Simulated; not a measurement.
Species: Yb3+. Configuration: [Xe] 4f13. Calculated with a radial shooting solver on a logarithmic mesh with Libxc functionals: scalar-relativistic Kohn-Sham, SCAN, spin-polarised, spherical densities, finite nucleus; open shells are filled with parallel spins first (spin-orbit coupling, left out, can overturn this in heavy ions); meta-GGA in the generalised Kohn-Sham scheme; Fermi nuclear charge, rms radius 5.3108 fm.

Local quantities along the radius. ELF = 1/(1 + alpha^2) is the electron localisation function; alpha = (tau - tau_W)/tau_unif compares the Pauli kinetic energy density with that of the uniform gas (summed over spins). tau is taken from the large components.

```
   r/bohr * ELF (the largest magnitude, 0.999, reaches the edge; | marks zero)
0.0007143 |                                                      *
0.0009452 |                                                      *
 0.001241 |                                                      *
 0.001641 |                                                      *
 0.002172 |                                                      *
 0.002851 |                                                      *
 0.003772 |                                                      *
 0.004991 |                                                      *
 0.006604 |                                                      *
 0.008668 |                                                     *
  0.01147 |                                                    *
  0.01517 |                                              *
  0.01992 |                               *
  0.02635 |                  *
  0.03487 |                     *
  0.04577 |                                  *
  0.06056 |                                        *
  0.08013 |                               *
    0.106 |                  *
   0.1392 |                           *
   0.1841 |                                       *
   0.2436 |                           *
   0.3198 |             *
   0.4231 |                                  *
   0.5598 |                                     *
   0.7348 |                       *
   0.9722 |                   *
    1.286 |                              *
    1.702 |                             *
    2.234 |             *
    2.956 |*
    3.911 *
```

On this mesh the ELF has minima near r = 0.030, 0.11, 0.32, 0.85 bohr, which separate the shells, and maxima near 0.061 (0.74), 0.18 (0.73), 0.48 (0.71), 1.5 (0.60).

Cost: the run behind this took 0.25 s of wall time on one thread (processor not recorded).
